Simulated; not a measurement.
Reactions of C2H6MgS2 (`C[S][Mg][S]C`).

Program: an electronic-structure code. Geometries: PBE0-D4/def2-TZVP. ΔE: electronic, gas phase. CBS: MP2 limit from def2 TZ/QZ plus the TZ coupled-cluster correction, frozen cores. This one scheme is used for every species. DFT in def2-TZVPP. Elements past krypton have def2 core potentials. For Ge, Mg, Se, Sn outer-core shells are correlated without core-valence functions, which leaves a few kJ/mol of doubt a bond. Scalar relativity is left out up to krypton. One conformer a species, not always the lowest.

```
                                                                       reaction  ωB97M-V (kJ/mol)  r2SCAN-D4 (kJ/mol)  B2PLYP (kJ/mol)
`C[S][Mg][S]C` + `C[O][SnH]([SH])[Cl]` → `C[O][SnH]([Cl])[S]C` + `C[S][Mg][SH]`               -17                 -18              -16
        `C[S][Mg][S]C` + `[Cl][SnH2][SeH]` → `C[Se][SnH2][Cl]` + `C[S][Mg][SH]`               -27                 -27              -26
        `C[S][Mg][S]C` + `[OH][GeH2][SeH]` → `C[Se][GeH2][OH]` + `C[S][Mg][SH]`               -27                 -27              -27
              `C[S][Mg][S]C` + `[SiH3]O[Si]S` → `C[S][Mg][O][SiH3]` + `CS[Si]S`                -3                 -14               -7
                             `C[S][Mg][S]C` + `CCSS` → `CCSSC` + `C[S][Mg][SH]`               -35                 -37              -34
```

(1) Give the CCSD(T)/CBS values in the same order. (Estimate.)

Largest T1 diagnostic: 0.015, for `CS[Si]S`.

Results:

(1) The program gave: -18, -28, -28, -13, -35 kJ/mol.

Wall times of runs on species here (6 to 13 atoms): PBE0-D4/def2-TZVPP single point (13 runs), 2.1 to 6 s each on 2 to 4 threads, plus one NVIDIA H100 GPU for one of the runs; PBE0-D4/def2-TZVP vibrational analysis (9 runs), 80 s to 3.1 min each on 2 to 4 threads, plus one NVIDIA H100 GPU for one of the runs. They ran on various AMD EPYC, Arm Neoverse and Intel Xeon processors (where recorded). Some hosts and some GPUs were shared, so the times are rough. The program was a development build.
